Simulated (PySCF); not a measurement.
# Potential energy of AcBe along the bond

Set-up: PySCF, spin-free X2C with a Gaussian nucleus, basis sets Ac ANO-RCC-VDZP, Be ANO-RCC-VDZP. Energies in eV from Ac (6d1 7s2) + Be in their ground configurations at the same level. State: doublet, about 0.0 electrons in the 5f shell (Mulliken).

```
R (Å)  ROHF-CCSD  ROHF-CCSD(T)
2.744    -0.1801       -0.2975
2.866    -0.2951       -0.4106
2.958    -0.3361       -0.4506
3.049    -0.3496       -0.4630
3.140    -0.3442       -0.4556
3.262    -0.3197       -0.4263
3.415    -0.2781       -0.3742
3.598    -0.2285       -0.3080
```

Task: Put a parabola through the three lowest points of the ROHF-CCSD curve and estimate Re, k and ωe (reduced mass 8.668 u; 1 eV/Å² = 0.16022 mdyn/Å; ωe = 1302.8·√(k/μ) cm⁻¹).

Result: Through R = 2.958, 3.049, 3.14 Å the second-order coefficient is 1.14 eV/Å², so Re ≈ 3.068 Å, k ≈ 0.366 mdyn/Å and ωe ≈ 268 cm⁻¹. A polynomial fit of higher order to the unrounded ROHF-CCSD energies gives Re = 3.062 Å, k = 0.336 mdyn/Å, ωe = 257 cm⁻¹; anharmonicity and rounding make the difference.

The higher-order fit for each curve: ROHF-CCSD: Re = 3.062 Å, ωe = 257 cm⁻¹, De = 0.350 eV; ROHF-CCSD(T): Re = 3.055 Å, ωe = 268 cm⁻¹, De = 0.463 eV.

Correlated steps freeze 34 core orbitals. Correlated levels converge slowly with the basis: in double zeta they bind strong bonds too weakly, by up to about 1 eV, and carry superposition errors of some tenths. Spin–orbit coupling is left out, which matters for elements this heavy, above all for dissociation energies. The state is the lowest single determinant that the PBE0 search found; with open d or f shells the true ground state can be another one.
